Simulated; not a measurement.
The gradient vanishes at this geometry of Se2F2.

```xyz
4

Se     0.0000     0.3529    -1.0463
Se     0.0000    -0.3529     1.0463
F      0.0000    -0.3036    -2.7769
F      0.0000     0.3036     2.7769
```
Charge 0, spin multiplicity 1.

Question: Is this stationary point a minimum or a saddle point for B3LYP (VWN5)-D3(BJ)/def2-TZVP, restricted? Give the evidence from the Hessian.

Answer: First-order saddle, 186i cm⁻¹. Vibrational wavenumbers (cm⁻¹): 186i, 55, 199, 348, 504, 515. The lowest imaginary mode moves mainly F4, F3. Stepping along it and relaxing lowers the energy by 37.1 kcal/mol: the network is kept, and the end is a twisted (dihedral 89°) chain F–Se–Se–F, SMILES F[Se][Se]F (that point against this one: F–Se 1.79 against 1.85 Å; sorted bond angles differing by up to 36°; F–Se–Se–F torsions 89° against 180°), and the point group is then C2 (minimum). The finite-difference Hessian keeps the D3 coordination weights fixed.
